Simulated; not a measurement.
Pb+, configuration [Xe] 4f14 5d9 6s2 6p1 5f1 (not the ground configuration).

Method: scalar-relativistic Kohn-Sham, LDA (Slater exchange, Perdew-Wang correlation), spin-polarised, spherical densities, finite nucleus; open shells are filled with parallel spins first (spin-orbit coupling, left out, can overturn this in heavy ions); Fermi nuclear charge, rms radius 5.5012 fm; computed with a radial shooting solver on a logarithmic mesh with Libxc functionals.

Energy parts (eV):
| part | energy |
|---|---|
| total | -567723.63 |
| kinetic | 641039.34 |
| electron-nucleus | -1415808.59 |
| Hartree | 217234.64 |
| exchange-correlation | -10189.02 |

Orbitals (lengths in bohr, moments of r in powers of bohr; r(90%) holds 90 % of the orbital's charge):
orbital  occ.  eigenvalue (eV)   <1/r>       <r^4>  r(90%)
1s up       1        -88024.19   101.2   3.545e-07  0.0294
1s down     1        -88024.17   101.2   3.545e-07  0.0294
2s up       1        -15762.95   23.77  0.00005115   0.105
2s down     1        -15762.84   23.77  0.00005115   0.105
2p up       3        -13535.58   20.90  0.00004238   0.100
2p down     3        -13535.48   20.90  0.00004238   0.100
3s up       1        -3798.223   8.810    0.001836   0.256
3s down     1        -3798.157   8.810    0.001836   0.256
3p up       3        -3159.210   7.976    0.002046   0.264
3p down     3        -3159.139   7.976    0.002046   0.264
3d up       5        -2504.571   7.487    0.001570   0.248
3d down     5        -2504.479   7.487    0.001570   0.248
4s up       1        -873.8753   3.798     0.04012   0.551
4s down     1        -873.7501   3.798     0.04012   0.551
4p up       3        -664.2717   3.413     0.05391   0.594
4p down     3        -664.1444   3.414     0.05388   0.594
4d up       5        -421.0893   3.069     0.07245   0.642
4d down     5        -420.9418   3.069     0.07238   0.642
4f up       7        -152.3820   2.676      0.1186   0.720
4f down     7        -152.2016   2.677      0.1181   0.720
5s up       1        -163.2200   1.604      0.9449    1.21
5s down     1        -162.5910   1.606      0.9421    1.21
5p up       3        -104.6200   1.375       1.675    1.40
5p down     3        -103.8984   1.377       1.670    1.40
5d up       5         -38.9632   1.035       5.683    1.90
5d down     4         -38.1339   1.037       5.640    1.90
5f up       1          -2.6218  0.1665        6174    11.1
5f down     0          -2.1520  0.1451       10110    12.6
6s up       1         -26.5493  0.6054       37.25    3.05
6s down     1         -25.5983  0.6064       37.25    3.05
6p up       1         -15.5649  0.4706       100.5    3.91
6p down     0         -14.6047  0.4694       103.2    3.94

The highest occupied level is 5f up at -2.622 eV. The configuration is held as typed, so some empty levels lie below it. Summed over all electrons, <r^2> = 112.2 bohr^2, which gives a Langevin (diamagnetic) susceptibility term of -88.9 x 10^-6 cm^3/mol.

Timing: the run behind this needed 0.33 s of wall time on one thread (processor not recorded).
